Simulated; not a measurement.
Results of a calculation; reference values are marked as such.
Ds, 110 electrons, occupied as [Hg] 5f14 6p5 6d9 7s1 7p1 (a chosen configuration; the ground configuration is not known).

Code: a radial shooting solver on a logarithmic mesh with Libxc functionals. Model: scalar-relativistic Kohn-Sham, exchange-only PBE, spin-polarised, spherical densities, finite nucleus; open shells are filled with parallel spins first (spin-orbit coupling, left out, can overturn this in heavy ions); Fermi nuclear charge, rms radius 6.05 fm (estimated from 0.836 A^(1/3) + 0.57 fm).

Energy parts (eV):
part                   energy
total             -1215402.04
kinetic            1583765.65
electron-nucleus  -3216654.24
Hartree             435219.46
exchange            -17732.91

Orbitals (lengths in bohr, moments of r in powers of bohr):
[
 {"orbital": "1s up", "occ.": "1", "eigenvalue (eV)": "-182926.4", "<r^2>": "0.0001500"},
 {"orbital": "1s down", "occ.": "1", "eigenvalue (eV)": "-182926.3", "<r^2>": "0.0001500"},
 {"orbital": "2s up", "occ.": "1", "eigenvalue (eV)": "-36904.51", "<r^2>": "0.002185"},
 {"orbital": "2s down", "occ.": "1", "eigenvalue (eV)": "-36904.42", "<r^2>": "0.002185"},
 {"orbital": "2p up", "occ.": "3", "eigenvalue (eV)": "-28094.59", "<r^2>": "0.002232"},
 {"orbital": "2p down", "occ.": "3", "eigenvalue (eV)": "-28094.48", "<r^2>": "0.002232"},
 {"orbital": "3s up", "occ.": "1", "eigenvalue (eV)": "-9837.736", "<r^2>": "0.01419"},
 {"orbital": "3s down", "occ.": "1", "eigenvalue (eV)": "-9837.667", "<r^2>": "0.01419"},
 {"orbital": "3p up", "occ.": "3", "eigenvalue (eV)": "-7480.643", "<r^2>": "0.01680"},
 {"orbital": "3p down", "occ.": "3", "eigenvalue (eV)": "-7480.573", "<r^2>": "0.01680"},
 {"orbital": "3d up", "occ.": "5", "eigenvalue (eV)": "-5991.499", "<r^2>": "0.01431"},
 {"orbital": "3d down", "occ.": "5", "eigenvalue (eV)": "-5991.419", "<r^2>": "0.01431"},
 {"orbital": "4s up", "occ.": "1", "eigenvalue (eV)": "-2777.562", "<r^2>": "0.06346"},
 {"orbital": "4s down", "occ.": "1", "eigenvalue (eV)": "-2777.447", "<r^2>": "0.06346"},
 {"orbital": "4p up", "occ.": "3", "eigenvalue (eV)": "-2014.249", "<r^2>": "0.07954"},
 {"orbital": "4p down", "occ.": "3", "eigenvalue (eV)": "-2014.133", "<r^2>": "0.07954"},
 {"orbital": "4d up", "occ.": "5", "eigenvalue (eV)": "-1447.356", "<r^2>": "0.08580"},
 {"orbital": "4d down", "occ.": "5", "eigenvalue (eV)": "-1447.229", "<r^2>": "0.08580"},
 {"orbital": "4f up", "occ.": "7", "eigenvalue (eV)": "-912.8650", "<r^2>": "0.07803"},
 {"orbital": "4f down", "occ.": "7", "eigenvalue (eV)": "-912.7441", "<r^2>": "0.07802"},
 {"orbital": "5s up", "occ.": "1", "eigenvalue (eV)": "-705.1175", "<r^2>": "0.2468"},
 {"orbital": "5s down", "occ.": "1", "eigenvalue (eV)": "-704.8701", "<r^2>": "0.2468"},
 {"orbital": "5p up", "occ.": "3", "eigenvalue (eV)": "-452.6366", "<r^2>": "0.3294"},
 {"orbital": "5p down", "occ.": "3", "eigenvalue (eV)": "-452.4121", "<r^2>": "0.3293"},
 {"orbital": "5d up", "occ.": "5", "eigenvalue (eV)": "-248.3433", "<r^2>": "0.4265"},
 {"orbital": "5d down", "occ.": "5", "eigenvalue (eV)": "-248.0619", "<r^2>": "0.4258"},
 {"orbital": "5f up", "occ.": "7", "eigenvalue (eV)": "-61.1315", "<r^2>": "0.6583"},
 {"orbital": "5f down", "occ.": "7", "eigenvalue (eV)": "-60.5828", "<r^2>": "0.6532"},
 {"orbital": "6s up", "occ.": "1", "eigenvalue (eV)": "-123.4982", "<r^2>": "1.054"},
 {"orbital": "6s down", "occ.": "1", "eigenvalue (eV)": "-122.3819", "<r^2>": "1.050"},
 {"orbital": "6p up", "occ.": "3", "eigenvalue (eV)": "-57.6857", "<r^2>": "1.669"},
 {"orbital": "6p down", "occ.": "2", "eigenvalue (eV)": "-56.1529", "<r^2>": "1.661"},
 {"orbital": "6d up", "occ.": "5", "eigenvalue (eV)": "-9.3468", "<r^2>": "3.914"},
 {"orbital": "6d down", "occ.": "4", "eigenvalue (eV)": "-7.5578", "<r^2>": "3.942"},
 {"orbital": "7s up", "occ.": "1", "eigenvalue (eV)": "-10.3964", "<r^2>": "7.261"},
 {"orbital": "7s down", "occ.": "0", "eigenvalue (eV)": "-8.6357", "<r^2>": "7.456"},
 {"orbital": "7p up", "occ.": "1", "eigenvalue (eV)": "-2.0902", "<r^2>": "23.19"}
]

The highest occupied level is 7p up at -2.090 eV. The configuration is held as typed, so some empty levels lie below it. Summed over all electrons, <r^2> = 94.98 bohr^2, which gives a Langevin (diamagnetic) susceptibility term of -75.2 x 10^-6 cm^3/mol. The electron density at the nucleus is 3.363e+07 e/bohr^3 (large components only). The density falls to 0.001 e/bohr^3 at r = 4.76 bohr. The spin density at the nucleus is 1326 e/bohr^3 (1s -6, 2s 3, 3s 6, 4s 3, 5s 6, 6s -90, 7s 1405). Spin moment in Bohr magnetons: 4.

Timing: the calculation behind this took 0.49 s on one thread of Arm Neoverse N1. The host was shared, so the time is rough.
